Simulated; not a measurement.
All-electron atom: Bi5+ in [Kr] 4d10 4f14 5s2 5p5 5d10 6p1 (not the ground configuration). Method: scalar-relativistic Kohn-Sham, TASK exchange with Perdew-Wang LDA correlation, spin-polarised, spherical densities, finite nucleus; open shells are filled with parallel spins first (spin-orbit coupling, left out, can overturn this in heavy ions); meta-GGA in the generalised Kohn-Sham scheme; Fermi nuclear charge, rms radius 5.5211 fm; computed with a radial shooting solver on a logarithmic mesh with Libxc functionals.

Radial electron density D(r) = 4 pi r^2 rho(r):

```
   r/bohr * D(r) (the largest magnitude, 156, reaches the edge; | marks zero)
0.0009478 |   *
 0.001274 |      *
 0.001713 |         *
 0.002303 |             *
 0.003097 |                   *
 0.004164 |                         *
 0.005598 |                                *
 0.007526 |                                      *
  0.01012 |                                        *
   0.0136 |                                       *
  0.01829 |                                    *
  0.02459 |                                     *
  0.03306 |                                             *
  0.04445 |                                                      *
  0.05976 |                                                    *
  0.08035 |                                           *
    0.108 |                                               *
   0.1452 |                                                   *
   0.1953 |                                    *
   0.2625 |                             *
    0.353 |                                  *
   0.4746 |                       *
   0.6381 |           *
   0.8578 |        *
    1.153 |     *
    1.551 | *
    2.085 |*
    2.803 *
    3.768 *
    5.067 *
```

D(r) has 4 maxima, at r = 0.0104, 0.0489, 0.135, 0.347 bohr, and minima at 0.0203, 0.0870, 0.246 bohr, inside which lie 1.88, 11.00, 30.10 electrons.

The run behind this took 0.4 s on one thread (processor not recorded).
